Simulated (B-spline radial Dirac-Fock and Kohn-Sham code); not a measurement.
# X-ray emission lines of Lr⁴⁹⁺

System: lawrencium as Lr⁴⁹⁺, [Kr] 4d10 4f8.

Input file task.json (cfg lists n, l and occupation; rrms is the nuclear radius in fm):

```json
{"items": [{
  "Z": 103,
  "q": 49,
  "cfg": [[1, 0, 2], [2, 0, 2], [2, 1, 6], [3, 0, 2], [3, 1, 6], [3, 2, 10], [4, 0, 2], [4, 1, 6], [4, 2, 10], [4, 3, 8]],
  "A": 266,
  "rrms": 5.9465,
  "do": ["binding"]
}]}
```

Command: `python xray_run.py task.json out`

Calculated with an atomic code on a B-spline grid, using Dirac-Fock energy differences between relaxed states, corrected for Breit and QED terms. A line energy is the difference of two single-hole energies; the list is a selection of electric-dipole transitions between resolved j subshells. Correlation and solid-state effects are left out.

```
 line  energy (eV)  wavelength (Å)
 Kβ2'     151706.3        0.081726
Kβ2''     151215.9        0.081992
  Kβ1     147171.4        0.084245
  Kβ3     145542.0        0.085188
  Kα1     130622.5        0.094918
  Kα2     123872.4         0.10009
  Lγ3      28819.0         0.43022
  Lγ2      28328.5         0.43767
  Lγ1      28157.4         0.44032
  Lγ5      27134.2         0.45693
  Lβ3      24284.1         0.51056
  Lβ1      23975.8         0.51712
  Lβ4      22654.6         0.54728
  Lβ2      21496.6         0.57676
 Lβ15      21407.4         0.57917
   Lη      21221.9         0.58423
  Lβ6      20384.2         0.60824
  Lα1      17528.8         0.70732
  Lα2      17225.7         0.71976
   Lℓ      14471.8         0.85673
   Mγ       4947.7          2.5059
  Mζ1       3555.0          3.4876
  Mζ2       3367.7          3.6816
```
